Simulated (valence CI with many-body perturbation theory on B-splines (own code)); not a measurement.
**Forbidden lines of Fl⁷³⁺**

Computed by relativistic CI+MBPT: five valence electrons over a frozen Dirac-Fock core [Kr], radial functions for each j: 7 s, 7 p, 8 d, 6 f, 4 g, 1 h, with the one-electron correlation potential Σ1, the two-electron term Σ2, the three-electron term Σ3, Breit, model QED; selected CI, second order for the rest (own B-spline code, finite nucleus).

No measured spectrum was set against this ion. As an estimate, large intervals hold to a few tenths of a per cent, small ones and those within an open d or f shell to about a per cent. The list stops below the first excitations out of the core. Only levels of the ground parity were solved; by the run's estimate the other parity begins above the list, which can be wrong where configurations are misplaced. The start configuration was taken from a lighter ion of the sequence.

Lines 1 to 13 of 13 in falling wavelength, among levels below 2112000 cm⁻¹, chosen from the decays that carry over 1 % of a level's rate. Wavelengths and rates use the calculated energies. Electric multipoles are in the length gauge, E1 and E2 with the static RPA response of the core. Weak lines are less certain than strong ones. Lines between different terms over intervals too small for the method are left out, as are lines whose strength nearly cancels. The highest levels of a list are the least certain. Branching is blank where the lifetime is uncertain.

Levels are named by their leading jj configuration (3d3/2^4 stands for four electrons in 3d with j = 3/2), which in mixed levels can hold well under half, so a name can repeat and another be missing. Letters in brackets count levels of one name in rising energy.

```tsv
λ vac (Å)	Upper	Lower	Type	A (s⁻¹)	Branch %
8943	(4d3/2^3 4d5/2^2) J=11/2	(4d3/2^3 4d5/2^2) J=7/2 [a]	E2	8.83e-08	
1138	(4d3/2^3 4d5/2^2) J=1/2	(4d3/2^3 4d5/2^2) J=3/2 [a]	M1	9.65e+03	4.9
766.2	(4d3/2^3 4d5/2^2) J=5/2 [b]	(4d3/2^3 4d5/2^2) J=5/2 [a]	M1	1.07e+04	1.6
76.70	(4d3/2^3 4d5/2^2) J=5/2 [a]	(4d3/2^4 4d5/2) J=5/2	M1	6.08e+07	100.0
73.17	(4d3/2^3 4d5/2^2) J=7/2 [a]	(4d3/2^4 4d5/2) J=5/2	M1	2.57e+07	99.7
72.53	(4d3/2^3 4d5/2^2) J=3/2 [a]	(4d3/2^4 4d5/2) J=5/2	M1	5.12e+07	100.0
70.92	(4d3/2^3 4d5/2^2) J=9/2	(4d3/2^4 4d5/2) J=5/2	E2	6.41e+04	98.8
69.72	(4d3/2^3 4d5/2^2) J=5/2 [b]	(4d3/2^4 4d5/2) J=5/2	M1	4.27e+05	65.1
69.72	(4d3/2^3 4d5/2^2) J=5/2 [b]	(4d3/2^4 4d5/2) J=5/2	E2	2.17e+05	33.1
68.69	(4d3/2^3 4d5/2^2) J=7/2 [b]	(4d3/2^4 4d5/2) J=5/2	M1	1.02e+06	99.5
68.18	(4d3/2^3 4d5/2^2) J=1/2	(4d3/2^4 4d5/2) J=5/2	E2	1.86e+05	95.1
63.66	(4d3/2^3 4d5/2^2) J=3/2 [b]	(4d3/2^4 4d5/2) J=5/2	M1	2.38e+06	94.7
63.66	(4d3/2^3 4d5/2^2) J=3/2 [b]	(4d3/2^4 4d5/2) J=5/2	E2	1.14e+05	4.5
```

Run time: the run behind this took 2.4 min of wall time on one thread of Arm Neoverse V1. The host was shared, so the time is rough.
